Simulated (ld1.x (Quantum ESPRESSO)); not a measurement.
**Logarithmic derivatives: Lu, PAW**

* Element: Lu (Z = 71)
* Generator: ld1.x (Quantum ESPRESSO) 7.5
* Type: PAW
* Functional: PBEsol
* Relativity: fully relativistic
* Frozen core: [Kr] 4d10
* Valence charge: 25
* Reference configuration: 4f14 5s2 5p6 5d1 6s1 6p0 (charge +1)
* Partial waves: 5s (bound): rcut 2.10, rcutus 2.45 bohr; 6s (bound): rcut 2.10, rcutus 2.45 bohr; 5p (bound): rcut 2.05, rcutus 2.60 bohr; 6p (bound, empty): rcut 2.05, rcutus 2.60 bohr; 5d (bound): rcut 2.15, rcutus 2.65 bohr; 5d channel at 0.15 Ry: rcut 2.15, rcutus 2.65 bohr; 4f (bound): rcut 0.65, rcutus 0.90 bohr; 4f channel at -0.75 Ry: rcut 0.65, rcutus 0.90 bohr
* Local potential: all-electron potential smoothed inside 1.85 bohr (lloc = -2)
* Core correction: Bessel-smoothed model core inside 0.90 bohr
* Augmentation charge: BESSEL, radius 0.65 bohr

Open shells are filled in proportion to 2j + 1 (rel_dist='average').

The phase is arctan(r·u′/u) with u = r·R(r), unwrapped; energies in Ry, scanned from -7 to 5 Ry. A pole is an energy at which the radial function vanishes at the test radius. The pseudo phase is shifted by a multiple of π to meet the all-electron one at the reference energy, and phase errors are pseudo minus all-electron; the curves can meet again beyond the range given. Levels narrower than the energy grid can be missing from the lists of poles.

```csv
channel,radius (bohr),reference energy (Ry),"poles, all-electron","poles, pseudo",unbroken range about the reference energy with phases within 0.05 rad,phase error 1 Ry above the reference energy (rad)
s,2.91,-0.75,"-4.96, 1.39","-4.96, 1.34",below 3.0,-0.002
p1/2,2.91,-0.47,"-3.13, 2.47","-3.13, 1.06",below 0.1,-0.115
p3/2,2.91,-0.43,"-2.58, 2.94","-2.58, 1.03",-2.7 to 0.0,-0.450
d3/2,2.91,-0.60,-0.01,-0.01,the whole range,-0.000
d5/2,2.91,-0.57,0.07,0.07,the whole range,+0.000
f5/2,2.91,-1.26,"-1.25, 2.96","-1.25, 2.97",the whole range,-0.000
f7/2,2.91,-1.15,"-1.14, 2.99","-1.14, 3.00",the whole range,+0.000
```

The ghost test of this file was not conclusive.

Phases in the f5/2 channel:

| E (Ry) | all-electron | pseudo |
| --- | --- | --- |
| -7.00 | 1.443 | 1.443 |
| -6.48 | 1.438 | 1.438 |
| -5.96 | 1.433 | 1.433 |
| -5.44 | 1.427 | 1.427 |
| -4.92 | 1.420 | 1.420 |
| -4.40 | 1.412 | 1.412 |
| -3.88 | 1.402 | 1.402 |
| -3.36 | 1.391 | 1.391 |
| -2.84 | 1.377 | 1.377 |
| -2.32 | 1.358 | 1.358 |
| -1.80 | 1.331 | 1.331 |
| -1.28 | 0.787 | 0.787 |
| -0.76 | -1.869 | -1.869 |
| -0.24 | -1.952 | -1.952 |
| 0.28 | -2.115 | -2.115 |
| 0.80 | -2.604 | -2.604 |
| 1.32 | -3.861 | -3.862 |
| 1.84 | -4.420 | -4.420 |
| 2.36 | -4.604 | -4.604 |
| 2.88 | -4.700 | -4.700 |
| 3.40 | -4.771 | -4.770 |
| 3.92 | -4.843 | -4.841 |
| 4.44 | -4.944 | -4.938 |
| 4.96 | -5.168 | -5.143 |

Run time: the run behind this needed 2.7 s (wall time) on one thread (processor not recorded).
